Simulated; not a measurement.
Species: CH₄BO, SMILES `C[B-]O` (charge -1, multiplicity 3).

Give a relaxed geometry from B3LYP-D3(BJ)/def2-TZVPD.

One answer among several that fit: the end point of this relaxation (other conformers can exist; outside a Z-matrix the atoms follow the SMILES, hydrogens last).
Cartesian coordinates (Å) in one orientation:
```xyz
7

C     -0.815     0.013     0.014
B      0.547    -0.747     0.171
O      1.816    -0.362     0.049
H     -1.425    -0.490    -0.749
H     -1.377    -0.055     0.957
H     -0.728     1.068    -0.256
H      1.984     0.572    -0.186
```
